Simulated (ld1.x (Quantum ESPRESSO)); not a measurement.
**Building the TM potential for tungsten (W) (PBE, fully relativistic).**

Input for ld1.x (Quantum ESPRESSO) 7.5:

```
&input
   title='W', zed=74., rel=2, dft='PBE', iswitch=3,
   config='[Xe] 4f14 5d4 6s1 6p1', rel_dist='average',
   nld=5, rlderiv=3.70, eminld=-2.0, emaxld=5.0, deld=0.02
 /
 &inputp
   pseudotype=2, tm=.true., lloc=-1, rcloc=2.30,
   nlcc=.true.,
   file_pseudopw='W.UPF', file_wfcaegen='ae.wfc', file_wfcncgen='nc.wfc', file_beta='beta', file_chi='chi'
 /
3
6S  1  0   1.00   0.00  2.60  2.60  0.0
6P  2  1   1.00   0.00  3.40  3.40  0.0
5D  3  2   4.00   0.00  2.60  2.60  0.0
 &test
   configts(1)='5d4 6s1 6p1'
 /
```

Command:

```bash
ld1.x < W.in > W.out
```

The program printed (shortened: banner, matrices, multipoles, cross overlaps and the repeated all-electron block are left out):

```
Program LD1 v.7.5
     --------------------------- All-electron run ----------------------------

     W
     dirac relativistic calculation

     atomic number is 74.00
     dft =PBE   lsd =0 sic =0 latt =0  beta=0.20 tr2=1.0E-14
     Exchange-correlation= PBE
                           (   1   4   3   4   0   0   0)
     mesh =1273 r(mesh) =  99.08072 a.u. xmin = -7.00 dx = 0.01250
     1 Ry =  13.60569312 eV, c = 137.03599908

     n l j   nl                  e(Ry)          e(Ha)          e(eV)
     Spin orbit split results
     1 0 0.5 1S 1( 2.00)     -5100.9195     -2550.4597    -69401.5453
     2 0 0.5 2S 1( 2.00)      -879.8805      -439.9403    -11971.3846
     2 1 0.5 2P 1( 2.00)      -841.3157      -420.6578    -11446.6829
     2 1 1.5 2P 1( 4.00)      -741.8801      -370.9400    -10093.7930
     3 0 0.5 3S 1( 2.00)      -202.7166      -101.3583     -2758.0998
     3 1 0.5 3P 1( 2.00)      -185.5633       -92.7816     -2524.7169
     3 1 1.5 3P 1( 4.00)      -164.0613       -82.0307     -2232.1681
     4 0 0.5 4S 1( 2.00)       -41.9106       -20.9553      -570.2233
     4 1 0.5 4P 1( 2.00)       -34.7998       -17.3999      -473.4751
     4 1 1.5 4P 1( 4.00)       -29.8172       -14.9086      -405.6843
     3 2 1.5 3D 1( 4.00)      -135.2232       -67.6116     -1839.8047
     3 2 2.5 3D 1( 6.00)      -130.5480       -65.2740     -1776.1956
     5 0 0.5 5S 1( 2.00)        -5.9145        -2.9572       -80.4705
     5 1 0.5 5P 1( 2.00)        -3.8117        -1.9058       -51.8602
     5 1 1.5 5P 1( 4.00)        -3.0899        -1.5450       -42.0408
     4 2 1.5 4D 1( 4.00)       -18.1502        -9.0751      -246.9461
     4 2 2.5 4D 1( 6.00)       -17.2323        -8.6161      -234.4573
     4 3 2.5 4F 1( 6.00)        -2.6412        -1.3206       -35.9359
     4 3 3.5 4F 1( 8.00)        -2.4768        -1.2384       -33.6985
     5 2 1.5 5D 1( 1.60)        -0.4660        -0.2330        -6.3406
     5 2 2.5 5D 1( 2.40)        -0.4105        -0.2052        -5.5851
     6 0 0.5 6S 1( 1.00)        -0.4958        -0.2479        -6.7464
     6 1 0.5 6P 1( 0.33)        -0.1850        -0.0925        -2.5173
     6 1 1.5 6P 1( 0.67)        -0.1444        -0.0722        -1.9648
     Averaged results
     1 0     1S 1( 2.00)     -5100.9195     -2550.4597    -69401.5453
     2 0     2S 1( 2.00)      -879.8805      -439.9403    -11971.3846
     2 1     2P 1( 6.00)      -775.0253      -387.5126    -10544.7563
     3 0     3S 1( 2.00)      -202.7166      -101.3583     -2758.0998
     3 1     3P 1( 6.00)      -171.2286       -85.6143     -2329.6844
     4 0     4S 1( 2.00)       -41.9106       -20.9553      -570.2233
     4 1     4P 1( 6.00)       -31.4781       -15.7390      -428.2812
     3 2     3D 1(10.00)      -132.4180       -66.2090     -1801.6392
     5 0     5S 1( 2.00)        -5.9145        -2.9572       -80.4705
     5 1     5P 1( 6.00)        -3.3305        -1.6653       -45.3139
     4 2     4D 1(10.00)       -17.5995        -8.7997      -239.4528
     4 3     4F 1(14.00)        -2.5473        -1.2736       -34.6574
     5 2     5D 1( 4.00)        -0.4327        -0.2164        -5.8873
     6 0     6S 1( 1.00)        -0.4958        -0.2479        -6.7464
     6 1     6P 1( 1.00)        -0.1579        -0.0790        -2.1490

     final scf error:  4.3E-15 reached in  27 iterations

     Etot =  -32331.431783 Ry,  -16165.715892 Ha, -439891.539070 eV

     Ekin =   36435.717073 Ry,   18217.858537 Ha,  495733.185214 eV
     Encl =  -80761.642220 Ry,  -40380.821110 Ha,-1098818.120154 eV
     Eh   =   12644.530490 Ry,    6322.265245 Ha,  172037.601530 eV
     Exc  =    -650.037126 Ry,    -325.018563 Ha,   -8844.205660 eV

     normalization and overlap integrals

     s(1S/1S) =  1.000000  <r> =   0.0183  <r2> =    0.0005  r(max) =   0.0115
     s(2S/2S) =  1.000000  <r> =   0.0769  <r2> =    0.0071  r(max) =   0.0661
     s(2P/2P) =  1.000000  <r> =   0.0637  <r2> =    0.0050  r(max) =   0.0496
     s(2P/2P) =  1.000000  <r> =   0.0716  <r2> =    0.0062  r(max) =   0.0555
     s(3S/3S) =  1.000000  <r> =   0.2005  <r2> =    0.0461  r(max) =   0.1865
     s(3P/3P) =  1.000000  <r> =   0.1906  <r2> =    0.0423  r(max) =   0.1731
     s(3P/3P) =  1.000000  <r> =   0.2053  <r2> =    0.0489  r(max) =   0.1865
     s(4S/4S) =  1.000000  <r> =   0.4494  <r2> =    0.2282  r(max) =   0.4204
     s(4P/4P) =  1.000000  <r> =   0.4546  <r2> =    0.2355  r(max) =   0.4204
     s(4P/4P) =  1.000000  <r> =   0.4878  <r2> =    0.2709  r(max) =   0.4531
     s(3D/3D) =  1.000000  <r> =   0.1797  <r2> =    0.0379  r(max) =   0.1471
     s(3D/3D) =  1.000000  <r> =   0.1842  <r2> =    0.0397  r(max) =   0.1508
     s(5S/5S) =  1.000000  <r> =   1.0680  <r2> =    1.2823  r(max) =   0.9593
     s(5P/5P) =  1.000000  <r> =   1.1771  <r2> =    1.5710  r(max) =   1.0340
     s(5P/5P) =  1.000000  <r> =   1.2812  <r2> =    1.8633  r(max) =   1.1145
     s(4D/4D) =  1.000000  <r> =   0.5048  <r2> =    0.2955  r(max) =   0.4475
     s(4D/4D) =  1.000000  <r> =   0.5162  <r2> =    0.3089  r(max) =   0.4588
     s(4F/4F) =  1.000000  <r> =   0.6029  <r2> =    0.4566  r(max) =   0.4257
     s(4F/4F) =  1.000000  <r> =   0.6126  <r2> =    0.4723  r(max) =   0.4310
     s(5D/5D) =  1.000000  <r> =   1.9717  <r2> =    4.7100  r(max) =   1.4673
     s(5D/5D) =  1.000000  <r> =   2.0596  <r2> =    5.1615  r(max) =   1.5045
     s(6S/6S) =  1.000000  <r> =   3.1086  <r2> =   11.0151  r(max) =   2.6076
     s(6P/6P) =  1.000000  <r> =   4.2245  <r2> =   20.8075  r(max) =   3.3482
     s(6P/6P) =  1.000000  <r> =   4.7186  <r2> =   25.9997  r(max) =   3.7469

     ------------------------ End of All-electron run ------------------------

     --------------------- Generating NC pseudopotential ---------------------

      Generating local potential from pseudized AE potential:
      Matching radius rcloc =   2.3000

      Local pseudo, rcloc= 2.273 Estimated cut-off energy=     4.80 Ry

      Computing core charge for nlcc:

       r > 1.58 : true rho core
       r < 1.58 : rho core = a sin(br)/r    a=   6.13  b=   1.68

      Integrated core pseudo-charge :   7.66

     Fully relativistic calculation: |psi|^2

     Wfc 6S LC norm =  0.99994920 SC norm =  0.00004973 missing  0.00000107

     Wfc 6P LC norm =  0.99997386 SC norm =  0.00002603 missing  0.00000010

     Wfc 6P LC norm =  0.99997923 SC norm =  0.00001843 missing  0.00000234

     Wfc 5D LC norm =  0.99986882 SC norm =  0.00013116 missing  0.00000002

     Wfc 5D LC norm =  0.99987907 SC norm =  0.00012029 missing  0.00000064

      Wfc   6S  rcut= 2.575  Using Troullier-Martins method

      Wfc   6P  rcut= 3.390  Using Troullier-Martins method

      Wfc   6P  rcut= 3.390  Using Troullier-Martins method

      Wfc   5D  rcut= 2.575  Using Troullier-Martins method

      Wfc   5D  rcut= 2.575  Using Troullier-Martins method

     ------------------- End of pseudopotential generation -------------------

     Computing logarithmic derivative in   3.67739
     Computing logarithmic derivative in   3.67739
     Computing the partial wave expansion
     R is outside the sphere for l=    0 j= 0.50
     R is outside the sphere for l=    1 j= 0.50
     R is outside the sphere for l=    1 j= 1.50
     R is outside the sphere for l=    2 j= 1.50
     R is outside the sphere for l=    2 j= 2.50

     ---------------------- Testing the pseudopotential ----------------------

     W
     dirac relativistic calculation

     atomic number is 74.00   valence charge is  6.00
     dft =PBE   lsd =0 sic =0 latt =0  beta=0.20 tr2=1.0E-14
     mesh =1273 r(mesh) =  99.08072 xmin = -7.00 dx = 0.01250

     n l  j  nl             e AE (Ry)       e PS (Ry)    De AE-PS (Ry)
     3 2 1.5 5D   1( 1.60)       -0.46603       -0.46603       -0.00000
     3 2 2.5 5D   1( 2.40)       -0.41050       -0.41050        0.00000
     1 0 0.5 6S   1( 1.00)       -0.49585       -0.49585        0.00000
     2 1 0.5 6P   1( 0.33)       -0.18502       -0.18502       -0.00000
     2 1 1.5 6P   1( 0.67)       -0.14441       -0.14441        0.00000

     eps = 4.1E-15  iter =  7

     Etot =  -32331.431783 Ry,  -16165.715892 Ha, -439891.539070 eV
     Etotps =   -23.414123 Ry,     -11.707061 Ha,    -318.565370 eV

     Ekin =      13.183951 Ry,       6.591975 Ha,     179.376789 eV
     Encl =     -33.883120 Ry,     -16.941560 Ha,    -461.003331 eV
     Ehrt =      12.792126 Ry,       6.396063 Ha,     174.045739 eV
     Ecxc =     -13.562415 Ry,      -6.781208 Ha,    -184.526058 eV
     (Ecc =      -8.759067 Ry,      -4.379533 Ha,    -119.173177 eV)
     Epseu=      -1.944664 Ry,      -0.972332 Ha,     -26.458508 eV

     ---------------------- End of pseudopotential test ----------------------
```

Note: ghost state, extra bound levels that the all-electron valence spectrum of the same l lacks: s at -17.8 eV. A true bound ghost makes a file unfit for plane-wave use.

Generation and configuration tests took about 1.8 s on one core of a shared server CPU.
